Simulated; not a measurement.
Polarisabilities and homonuclear dispersion coefficients (atomic units). Method: non-relativistic Kohn-Sham, LB94 model potential, spin-polarised, spherical densities, point nucleus; open shells are filled with parallel spins first (spin-orbit coupling, left out, can overturn this in heavy ions); computed with a radial shooting solver on a logarithmic mesh with Libxc functionals. Response by self-consistent Sternheimer equations with the Hartree and adiabatic LDA kernel. For heavy and open-shell atoms this level of theory can miss by tens of per cent. "Uncoupled" leaves out the induced potential. Quadrupole and octupole values are given only where no p, d or f shell is open. The Sternheimer factor gamma scales a distant field gradient at the nucleus by 1 - gamma.

\begin{tabular}{lrrrrrrrrr}
species & configuration & alpha1 (bohr^3) & alpha1, uncoupled & alpha2 (bohr^5) & alpha3 (bohr^7) & C6 & C8 & Sternheimer gamma & recommended alpha1 \\ \hline
He & [He] & 1.390 & 1.524 & 2.563 & 11.08 & 1.468 & 14.70 & 0.419 & 1.38375 +/- 2e-05 \\
Er & [Xe] 4f12 6s2 & 140.1 & 255.6 & - & - & 1950 & - & - & 150 +/- 10 \\
Ag & [Kr] 4d10 5s1 & 38.76 & 61.40 & 295.0 & 4616 & 279.6 & 11810 & -26.4 & 55 +/- 8 \\
Fr+ & [Rn] & 21.05 & 36.63 & 143.8 & 1787 & 218.3 & 7825 & -202 & - \\
Th & [Rn] 6d2 7s2 & 172.8 & 359.6 & - & - & 3095 & - & - & 217 +/- 54 \\
Bk3+ & [Rn] 5f8 & 7.624 & 15.07 & - & - & 56.58 & - & - & - \\
Ag+ & [Kr] 4d10 & 8.890 & 13.85 & 48.69 & 290.7 & 52.40 & 1067 & -26.1 & - \\
Cs3+ & [Kr] 4d10 5s2 5p4 & 9.259 & 16.03 & - & - & 56.91 & - & - & - \\
Sg & [Rn] 5f14 6d4 7s2 & 94.90 & 194.3 & - & - & 1266 & - & - & 40 +/- 4 \\
\end{tabular}

Recommended values: Schwerdtfeger and Nagle, table of static dipole polarisabilities (2023 update), measured or computed.

Beside tabulated values, note that relativity, absent from the non-relativistic runs, is large for the heavy elements.

Run times: 9 timed runs behind this needed 0.13 to 2.6 s of wall time each (median 2 s), on one thread (processor not recorded).
